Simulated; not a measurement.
All-electron atom: Am in [Xe] 4f14 5d10 5f7 6p6 7s2 6f2 (not the ground configuration). Calculated with a radial shooting solver on a logarithmic mesh with Libxc functionals: scalar-relativistic Kohn-Sham, exchange-only PBE, spin-polarised, spherical densities, finite nucleus; open shells are filled with parallel spins first (spin-orbit coupling, left out, can overturn this in heavy ions); Fermi nuclear charge, rms radius 5.9048 fm.

Unscreened Slater integrals over Kohn-Sham orbitals (cm^-1). They are taken over the spin-up orbitals. Empty in this configuration: 6s.

| integral | value |
|---|---|
| F0(6f,6f) | 19550 |
| F2(6f,6f) | 10053 |
| F4(6f,6f) | 6506.9 |
| F6(6f,6f) | 4745.7 |
| F0(6f,7s) | 25426 |
| G3(6f,7s) | 2103.2 |
| F0(6f,5f) | 25888 |
| F2(6f,5f) | 1293.8 |
| F4(6f,5f) | 313.23 |
| F6(6f,5f) | 167.69 |
| G0(6f,5f) | 197.59 |
| G2(6f,5f) | 209.26 |
| G4(6f,5f) | 158.86 |
| G6(6f,5f) | 122.94 |
| F0(6f,6p) | 25792 |
| F2(6f,6p) | 1991.6 |
| G2(6f,6p) | 146.44 |
| G4(6f,6p) | 121.62 |
| F0(6f,6s) | 25849 |
| G3(6f,6s) | 83.608 |
| F0(7s,7s) | 61238 |
| F0(7s,5f) | 76794 |
| G3(7s,5f) | 5030.7 |
| F0(7s,6p) | 74008 |
| G1(7s,6p) | 7882.9 |
| F0(7s,6s) | 75904 |
| G0(7s,6s) | 3467.1 |
| F0(5f,5f) | 164080 |
| F2(5f,5f) | 81949 |
| F4(5f,5f) | 53502 |
| F6(5f,5f) | 39258 |
| F0(5f,6p) | 133740 |
| F2(5f,6p) | 60657 |
| G2(5f,6p) | 40571 |
| G4(5f,6p) | 30061 |
| F0(5f,6s) | 152210 |
| G3(5f,6s) | 49130 |
| F0(6p,6p) | 119540 |
| F2(6p,6p) | 65588 |
| F0(6p,6s) | 130000 |
| G1(6p,6s) | 81121 |
| F0(6s,6s) | 145350 |

Derived for the open shells (J is the average intra-shell exchange parameter used in DFT+U). 5f: F4/F2 = 0.653, F6/F2 = 0.479, J = (286 F2 + 195 F4 + 250 F6)/6435 = 6789 cm^-1. 6f: F4/F2 = 0.647, F6/F2 = 0.472, J = (286 F2 + 195 F4 + 250 F6)/6435 = 828.4 cm^-1.

The run behind this took 0.38 s of wall time on one thread of Intel Xeon Platinum 8375C. The host was shared with other jobs, which can slow a run.
